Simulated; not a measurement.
Mt, 109 electrons, occupied as [Rn] 5f14 6d7 7s2 (a chosen configuration; the ground configuration is not known).

All-electron calculation, scalar-relativistic Kohn-Sham, r2SCAN, spin-polarised, spherical densities, finite nucleus; open shells are filled with parallel spins first (spin-orbit coupling, left out, can overturn this in heavy ions); meta-GGA in the generalised Kohn-Sham scheme; Fermi nuclear charge, rms radius 6.02 fm (estimated from 0.836 A^(1/3) + 0.57 fm). Program: a radial shooting solver on a logarithmic mesh with Libxc functionals.

Energy parts (hartree):
| part | energy |
|---|---|
| total | -43594.9311 |
| kinetic | 56391.7930 |
| electron-nucleus | -115015.9799 |
| Hartree | 15676.6232 |
| exchange-correlation | -647.3675 |

Orbitals (lengths in bohr, moments of r in powers of bohr; r(max) is where P^2 peaks):
| orbital | occ. | eigenvalue (hartree) | r(max) | <r^2> | <1/r> |
|---|---|---|---|---|---|
| 1s down | 1 | -6565.266 | 0.005667 | 0.0001548 | 174.5 |
| 1s up | 1 | -6565.266 | 0.005667 | 0.0001548 | 174.5 |
| 2s up | 1 | -1320.161 | 0.03617 | 0.002258 | 41.25 |
| 2s down | 1 | -1320.156 | 0.03617 | 0.002258 | 41.25 |
| 2p up | 3 | -1010.983 | 0.03305 | 0.002286 | 30.23 |
| 2p down | 3 | -1010.979 | 0.03305 | 0.002286 | 30.23 |
| 3s up | 1 | -351.6221 | 0.1042 | 0.01463 | 14.81 |
| 3s down | 1 | -351.6215 | 0.1042 | 0.01463 | 14.81 |
| 3p up | 3 | -268.5931 | 0.1118 | 0.01720 | 11.82 |
| 3p down | 3 | -268.5923 | 0.1118 | 0.01720 | 11.82 |
| 3d up | 5 | -215.0314 | 0.09258 | 0.01465 | 10.67 |
| 3d down | 5 | -215.0286 | 0.09258 | 0.01465 | 10.67 |
| 4s up | 1 | -99.01999 | 0.2311 | 0.06549 | 6.476 |
| 4s down | 1 | -99.01698 | 0.2311 | 0.06549 | 6.476 |
| 4p up | 3 | -72.06839 | 0.2561 | 0.08152 | 5.355 |
| 4p down | 3 | -72.06643 | 0.2561 | 0.08152 | 5.355 |
| 4d up | 5 | -51.57888 | 0.2588 | 0.08803 | 4.797 |
| 4d down | 5 | -51.57601 | 0.2588 | 0.08802 | 4.797 |
| 4f up | 7 | -32.14560 | 0.2192 | 0.08043 | 4.438 |
| 4f down | 7 | -32.14249 | 0.2192 | 0.08043 | 4.439 |
| 5s up | 1 | -24.83334 | 0.4637 | 0.2577 | 3.035 |
| 5s down | 1 | -24.82366 | 0.4637 | 0.2577 | 3.035 |
| 5p up | 3 | -16.01347 | 0.5269 | 0.3412 | 2.514 |
| 5p down | 3 | -16.00573 | 0.5270 | 0.3413 | 2.513 |
| 5d up | 5 | -8.64948 | 0.5806 | 0.4430 | 2.143 |
| 5d down | 5 | -8.64321 | 0.5807 | 0.4428 | 2.142 |
| 6s up | 1 | -4.19037 | 0.9350 | 1.128 | 1.351 |
| 6s down | 1 | -4.16215 | 0.9331 | 1.115 | 1.359 |
| 6p up | 3 | -1.93370 | 1.137 | 1.805 | 1.031 |
| 5f up | 7 | -1.87176 | 0.6532 | 0.7076 | 1.678 |
| 6p down | 3 | -1.86947 | 1.131 | 1.772 | 1.043 |
| 5f down | 7 | -1.85879 | 0.6530 | 0.7003 | 1.683 |
| 7s up | 1 | -0.33244 | 2.251 | 7.791 | 0.4857 |
| 7s down | 1 | -0.27576 | 2.323 | 8.698 | 0.4576 |
| 6d up | 5 | -0.25685 | 1.533 | 4.462 | 0.6651 |
| 6d down | 2 | -0.17773 | 1.527 | 4.920 | 0.6497 |

The highest occupied level is 6d down at -4.836 eV. Summed over all electrons, <r^2> = 81.38 bohr^2, which gives a Langevin (diamagnetic) susceptibility term of -64.5 x 10^-6 cm^3/mol. The density falls to 0.001 e/bohr^3 at r = 4.52 bohr. The electron density at the nucleus is 3.074e+07 e/bohr^3 (large components only).

Time and hardware: the calculation behind this took 0.56 s on one thread (processor not recorded).
